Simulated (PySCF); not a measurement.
Species: CrCp(GeH3)(CO)3, C8H8CrGeO3 (singlet state).
Bonds: Cr1–C2, Cr1–C3, Cr1–C4, Cr1–C5, Cr1–C6, Cr1–Ge12, Cr1–C16, Cr1–C18, Cr1–C20, C2–C3, C2–C6, C3–C4, C4–C5, C5–C6, C16–O17, C18–O19, C20–O21. Hydrogens: H7 on C2; H8 on C3; H9 on C4; H10 on C5; H11 on C6; H13, H14, H15 on Ge12.

Computed with PBE0-D3(BJ)/def2-SVP geometry optimisation, gas phase in PySCF 2.14.0.

How far are the bound atoms from Cr1?

9 atoms: C18 1.821 Å, C16 1.823 Å, C20 1.824 Å, C2 2.155 Å, C6 2.156 Å, C3 2.173 Å, C5 2.179 Å, C4 2.191 Å, Ge12 2.523 Å. The nearest atom not counted as bound is H7, at 2.90 Å (others tie with it).

List the angles at Cr1, the widest 15.

| angle | degrees | distance of the outer atoms (Å) |
| --- | --- | --- |
| C5–Cr1–C16 | 151.7 | 3.88 |
| C4–Cr1–C18 | 151.4 | 3.89 |
| C3–Cr1–C20 | 149.0 | 3.85 |
| C2–Cr1–C20 | 143.4 | 3.78 |
| C6–Cr1–C16 | 140.3 | 3.75 |
| C6–Cr1–Ge12 | 138.2 | 4.37 |
| C2–Cr1–Ge12 | 135.7 | 4.33 |
| Ge12–Cr1–C18 | 129.9 | 3.95 |
| C3–Cr1–C18 | 124.5 | 3.54 |
| C5–Cr1–C18 | 121.2 | 3.49 |
| C4–Cr1–C16 | 114.2 | 3.38 |
| C16–Cr1–C20 | 111.4 | 3.01 |
| C4–Cr1–C20 | 111.0 | 3.32 |
| C6–Cr1–C20 | 105.1 | 3.17 |
| C2–Cr1–C16 | 102.7 | 3.11 |

Describe the arrangement about Cr1 in numbers.

Angles from 37.9° to 151.7°. Some of the bound atoms are bonded to each other. The Cr–C distances aren't all alike: 1.821 to 2.191 Å.

What are the other bond lengths?

C2–C3 and 4 like bonds 1.422 Å; C16–O17, C20–O21 1.152 Å; C18–O19 1.149 Å. (A selection.)

Give some angles away from the centre.

Cr1–C2–C3 71.6°, C3–C2–C6 107.9°, Cr1–C3–C2 70.1°, Cr1–C16–O17 176.5°, Cr1–C18–O19 178.6°, Cr1–C20–O21 176.5°.

What are the rotational constants (commonest isotopes, rigid rotor)?

A = 736.6, B = 548.8, C = 515.7 MHz: an asymmetric top.

Point group: near Cs, missed by 0.15 Å at most; the miss may be what the optimiser left on a soft mode. Charge 0, singlet. Stationary, but not proved a minimum.

The PBE0-D3(BJ)/def2-SVP geometry optimisation behind this (21 atoms in its input) took 8.9 min of wall time on 2 threads of AMD EPYC 7B13, with a peak memory of 1.9 GiB. The host was shared, so the time is rough.
